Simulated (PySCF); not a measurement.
# Computed structure and properties of [Eu(MeCN)]3+

System: [Eu(MeCN)]3+ (singlet in the valence; each metal's 4f electrons, 6 of them, lie in its core potential, out of spins and levels); start: template (C3v). Method: PySCF 2.14.0, RKS PBE0, Eu lcecp-1-SVP with ECP52, N def2-SVP, C def2-SVP, H def2-SVP; non-relativistic Hamiltonian with scalar-relativistic core potentials where named; density fitting; no spin-orbit coupling.

Input of the relaxation:

```python
mol = gto.M(atom='''
Eu     0.00001     0.00000    -0.81874
N     -0.00003    -0.00000     1.72626
C     -0.00005    -0.00000     2.88626
C     -0.00007    -0.00000     4.34626
H     -1.02775     0.00001     4.70955
H      0.51376    -0.89000     4.70957
H      0.51377     0.88999     4.70957''',
    basis={'Eu': 'lcecp-1-SVP', 'N': 'def2-SVP', 'C': 'def2-SVP', 'H': 'def2-SVP'},
    ecp={'Eu': 'lcecp-1-SVP'},
    charge=3, spin=0)
mf = dft.RKS(mol, xc='PBE0')
mf.grids.atom_grid = (50, 194)  # f atoms: unpruned, at least (60, 302)
mf = mf.density_fit()  # fitting sets: Eu AutoAux, N def2-universal-JKFIT, C def2-universal-JKFIT, H def2-universal-JKFIT
mf.conv_tol = 1e-08; mf.max_cycle = 55
mf.kernel(dm0)  # dm0: converged density of the start geometry
# quasi-Newton relaxation in Cartesian coordinates to a largest gradient under 0.00045 Eh/bohr, steps kept in the point group
```

Run from Python with OMP_NUM_THREADS=2; the lines above give its settings. Where DIIS fails, smearing, a level shift and second-order steps follow.
It took 18 s on 2 threads of Arm Neoverse V1 (shared host), from the converged density of the start.

Course of the relaxation:

```csv
step,energy above end (eV),largest force component within the symmetry (eV/Å)
0,0.8056,4.738
1,0.3773,2.500
2,0.0497,2.190
3,0.0086,0.472
4,0.0003,0.082
5,0.0000,0.009
6,0.0000,0.002
```

Relaxed geometry (C3v):

```xyz
7

Eu    0.0000    0.0000   -0.4861
N     0.0000    0.0000    1.6783
C     0.0000    0.0000    2.8667
C    -0.0001    0.0000    4.2664
H    -1.0495    0.0000    4.6478
H     0.5246   -0.9088    4.6478
H     0.5246    0.9088    4.6478
```

| contact | Å |
| --- | --- |
| Eu1–N2 (MeCN) | 2.164 |

On the finer grid (75, 302):

- HOMO: -24.15 eV
- LUMO: -18.53 eV
- Dipole about the centre of mass: 5.45 D
- Set of Mulliken populations of Eu1 outside the core potential: s 2.07, p 6.04, d 0.50, f 0.03
- D3(BJ) dispersion energy (not in the energies): -0.108 eV

| atom | Mulliken (e) | Löwdin (e) | spin (e) |
| --- | --- | --- | --- |
| Eu1 | 2.35 | 2.23 | 0.00 |
| N2 | -0.23 | -0.14 | 0.00 |
| C3 | 0.16 | 0.41 | 0.00 |
| C4 | -0.04 | -0.02 | 0.00 |
| H5 | 0.25 | 0.17 | 0.00 |
| H6 | 0.25 | 0.17 | 0.00 |
| H7 | 0.25 | 0.17 | 0.00 |

The 4f levels lie in the core potential and are missing. Their spin isn't counted.

A rough frequency check found all modes real, so this is a minimum.

Taking off one MeCN (charge 0, singlet; the rest: singlet) in vacuum, both parts rigid, costs 7.39 eV; the small basis without counterpoise inflates it. Parting with an electron moved from the ligand to the metal can be far cheaper, even downhill.

Rigid scan of MeCN along the line from its metal:

| distance to N2 (Å) | energy (eV) |
| --- | --- |
| 1.86 | 1.156 |
| 1.96 | 0.444 |
| 2.06 | 0.096 |
| 2.16 | 0.000 |
| 2.26 | 0.073 |
| 2.36 | 0.258 |
| 2.56 | 0.806 |

One start shape was tried, so this needn't be the lowest isomer.

An lcecp potential fixes the number of 4f electrons, so in runs with it no electron can move into or out of that shell.
